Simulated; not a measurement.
Task: Isoelectronic series with 76 electrons, each ion in its NIST ground configuration. Method: scalar-relativistic Kohn-Sham, PBE, spin-polarised, spherical densities, finite nucleus; open shells are filled with parallel spins first (spin-orbit coupling, left out, can overturn this in heavy ions); Fermi nuclear charge, rms radius of each element as measured or else 0.836 A^(1/3) + 0.57 fm; computed with a radial shooting solver on a logarithmic mesh with Libxc functionals. Total energies (hartree) and mean radii <r> (bohr):

ion        configuration  E (hartree)  5d down   5d up  5p down  4f down
Os     [Xe] 4f14 5d6 6s2  -17250.8138    1.875   1.789    1.166   0.5552
Tl5+       [Xe] 4f14 5d8  -20234.2838    1.262   1.258   0.9912   0.4665
Rn10+      [Xe] 4f14 5d8  -23520.0920    1.002   1.001   0.8508   0.4053
Cm20+      [Xe] 4f14 5d8  -31068.4744   0.7386  0.7383   0.6650   0.3244
Md25+      [Xe] 4f14 5d8  -35377.2835   0.6572  0.6570   0.5999   0.2957
Sg30+      [Xe] 4f14 5d8  -40083.7359   0.5931  0.5930   0.5463   0.2719

Estimate the row of Pa15+ ([Xe] 4f14 5d8).

Result: E (hartree) -27124.8888; 5d down 0.8468; 5d up 0.8463; 5p down 0.7462; 4f down 0.3599.

Timing: 7 timed runs behind this took 0.35 to 0.4 s of wall time each (median 0.35 s), on one thread (processor not recorded).
